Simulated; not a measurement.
Correlation energies from several functionals, in hartree. Species: As4+ [Ar] 3d10 4s1; N [He] 2s2 2p3; Mc [Rn] 5f14 6d10 7s2 7p3; Pd [Kr] 4d10; Zn [Ar] 3d10 4s2. Method: non-relativistic Kohn-Sham, LDA (Slater exchange, Perdew-Wang correlation), spin-polarised, spherical densities, point nucleus; computed with a radial shooting solver on a logarithmic mesh with Libxc functionals. Every spin shell is full or empty, so the densities are truly spherical. Functionals are evaluated on that one density, not self-consistently.

\begin{tabular}{lrrrrr}
functional & As4+ & N & Mc & Pd & Zn \\ \hline
PW92 & -2.7564 & -0.42562 & -12.518 & -4.3410 & -2.6528 \\
Wigner & -1.5410 & -0.26708 & -6.1793 & -2.4561 & -1.5848 \\
PBEsol & -1.6529 & -0.21417 & -8.4605 & -2.7341 & -1.6076 \\
P86 & -1.6394 & -0.19512 & -8.5151 & -2.7336 & -1.5946 \\
AM05 & -2.5464 & -0.37928 & -11.885 & -4.0369 & -2.4414 \\
OP (B88) & -1.4095 & -0.19298 & -6.3068 & -2.2470 & -1.3756 \\
SCAN & -1.4474 & -0.18028 & -7.6722 & -2.4197 & -1.4257 \\
r2SCAN & -1.4570 & -0.18133 & -7.6740 & -2.4333 & -1.4347 \\
\end{tabular}

Timing: 5 timed runs behind this took 0.14 to 0.52 s of wall time each (median 0.26 s), on one thread (processor not recorded).
